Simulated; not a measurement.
Mean bond length (Å) of eight silicon and germanium compounds: PBE-D3(BJ) beside B3LYP-D3(BJ), computed with an electronic-structure code for isolated molecules in the bases named; differences from unrounded values. The eight are the first of their class met in an unordered collection, after screening for sound electronic states; none was chosen by its value. Each level has its own optimised geometry.

```json
[
 {"molecule": "silene (CH₄Si), SMILES C=[SiH2]", "basis": "def2-TZVP", "B3LYP-D3(BJ)": "1.362"},
 {"molecule": "CH5FOSi, SMILES C[Si@H](O)F", "basis": "def2-SVP", "B3LYP-D3(BJ)": "1.363"},
 {"molecule": "Si(F)2(Et)(NH2) (C2H7F2NSi), SMILES CC[Si](N)(F)F", "basis": "def2-SVP", "B3LYP-D3(BJ)": "1.324"},
 {"molecule": "C2H7FSi2, SMILES F[SiH2]/C=C\\[SiH3]", "basis": "def2-SVP", "B3LYP-D3(BJ)": "1.490"},
 {"molecule": "C2H6ClFSi2, SMILES F[C@H]1C[SiH2][Si@H]1Cl", "basis": "def2-SVP", "B3LYP-D3(BJ)": "1.583"},
 {"molecule": "C3H8GeO, SMILES C/C=C/[O][GeH3]", "basis": "def2-SVP", "B3LYP-D3(BJ)": "1.344"},
 {"molecule": "FH6NOSi2, SMILES O[Si@H](F)N[SiH3]", "basis": "def2-SVP", "B3LYP-D3(BJ)": "1.468"},
 {"molecule": "Si(F)(Me)(Et)(OH) (C3H9FOSi), SMILES CC[Si](C)(O)F", "basis": "def2-SVP", "B3LYP-D3(BJ)": "1.311"}
]
```

**Question.** Estimate the PBE-D3(BJ) values and say how PBE-D3(BJ) differs from B3LYP-D3(BJ) over the set. (An estimate is asked for; the answer gives what the named calculation found.)

**Answer.** 
```tsv
molecule	PBE-D3(BJ)	difference
silene (CH₄Si), SMILES C=[SiH2]	1.374	0.011
CH5FOSi, SMILES C[Si@H](O)F	1.372	0.009
Si(F)2(Et)(NH2) (C2H7F2NSi), SMILES CC[Si](N)(F)F	1.332	0.008
C2H7FSi2, SMILES F[SiH2]/C=C\[SiH3]	1.500	0.010
C2H6ClFSi2, SMILES F[C@H]1C[SiH2][Si@H]1Cl	1.591	0.008
C3H8GeO, SMILES C/C=C/[O][GeH3]	1.352	0.008
FH6NOSi2, SMILES O[Si@H](F)N[SiH3]	1.480	0.011
Si(F)(Me)(Et)(OH) (C3H9FOSi), SMILES CC[Si](C)(O)F	1.319	0.008
```
PBE-D3(BJ) lies below B3LYP-D3(BJ) in 0 and above it in 8 of the eight; the mean signed difference is 0.009 and the largest 0.011 Å.
